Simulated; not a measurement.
Compare A (`BOC1CO1`) with its isomer B (`C=COBO`).

Program: an electronic-structure code. Geometries: PBE0-D4/def2-TZVP. ΔE: electronic, gas phase. CBS: MP2 limit from def2 TZ/QZ plus the TZ coupled-cluster correction, frozen cores. DFT in def2-TZVPP. One conformer a species, not always the lowest.

Task: Which is lower in electronic energy at CCSD(T)/CBS, and by how much? (Estimate.)

Result: The calculation gave: B, by 253.3 kJ/mol.

Task: Give E(B) − E(A) in kJ/mol with CCSD(T)/def2-SVP, CCSD/def2-TZVPP, HF/def2-TZVPP, BLYP-D4, ωB97M-V, PBE0-D4, CCSD(T)/def2-TZVPP. (Estimate.)

Result: the program gave: CCSD(T)/def2-SVP -249.4, CCSD/def2-TZVPP -250.3, HF/def2-TZVPP -261.1, BLYP-D4 -253.7, ωB97M-V -246.3, PBE0-D4 -237.4, CCSD(T)/def2-TZVPP -249.3. None reverses the order clearly.

Task: Does the order hold for the free energy at 298.15 K (harmonic terms from PBE0-D4)? (Best estimate.)

Result: The calculation gave: Yes: G(B) − G(A) = -251.5 kJ/mol, for one conformer each.

Largest T1 diagnostic: 0.014.

At CCSD(T), def2-SVP lies +3.9 kJ/mol from the extrapolated value and def2-TZVPP +4.1 kJ/mol. Leaving LDA and LC-ωPBE aside and taking each functional with its dispersion term where it has one, the values, not all of them listed here, spread over 27.4 kJ/mol, from BHLYP-D4 to ωB97X-V.

Wall times of runs on species here (10 atoms): BLYP-D4/def2-TZVPP single point (2 runs), 2.5 to 2.7 s each; BHLYP-D4/def2-TZVPP single point (2 runs), 3.5 to 3.6 s each; wB97M-V/def2-TZVPP single point (2 runs), 14 s each; CCSD(T)/def2-TZVPP single point (2 runs), 2.7 to 2.8 min each. They ran on 2 threads of Arm Neoverse V2. The hosts were shared, and the program was a development build.
